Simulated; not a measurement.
Values are calculated unless marked as measured or tabulated.
The erbium ion Er+, 67 electrons, occupied as [Xe] 4f12 6s1. Level of theory: Dirac Kohn-Sham, BLYP, spin-unpolarised, spherical densities, point nucleus; open shells fill j = l - 1/2 first (a radial shooting solver on a logarithmic mesh with Libxc functionals).

Spin-orbit splittings of the eigenvalues, e(l+1/2) - e(l-1/2), with zeta = 2 splitting/(2l+1) and mean radii in bohr:

[
 {"shell": "2p", "occ.": "6", "splitting (eV)": "917.3", "zeta (eV)": "611.5", "<r> j=l-1/2": "0.07146", "<r> j=l+1/2": "0.07874"},
 {"shell": "3p", "occ.": "6", "splitting (eV)": "192.6", "zeta (eV)": "128.4", "<r> j=l-1/2": "0.2146", "<r> j=l+1/2": "0.2283"},
 {"shell": "3d", "occ.": "10", "splitting (eV)": "42.10", "zeta (eV)": "16.84", "<r> j=l-1/2": "0.2012", "<r> j=l+1/2": "0.2055"},
 {"shell": "4p", "occ.": "6", "splitting (eV)": "43.38", "zeta (eV)": "28.92", "<r> j=l-1/2": "0.5171", "<r> j=l+1/2": "0.5487"},
 {"shell": "4d", "occ.": "10", "splitting (eV)": "7.879", "zeta (eV)": "3.152", "<r> j=l-1/2": "0.5774", "<r> j=l+1/2": "0.5887"},
 {"shell": "4f", "occ.": "12", "splitting (eV)": "1.082", "zeta (eV)": "0.3092", "<r> j=l-1/2": "0.8180", "<r> j=l+1/2": "0.8401"},
 {"shell": "5p", "occ.": "6", "splitting (eV)": "5.364", "zeta (eV)": "3.576", "<r> j=l-1/2": "1.419", "<r> j=l+1/2": "1.532"}
]

Time and hardware: the calculation behind this needed 0.24 s on one thread (processor not recorded).
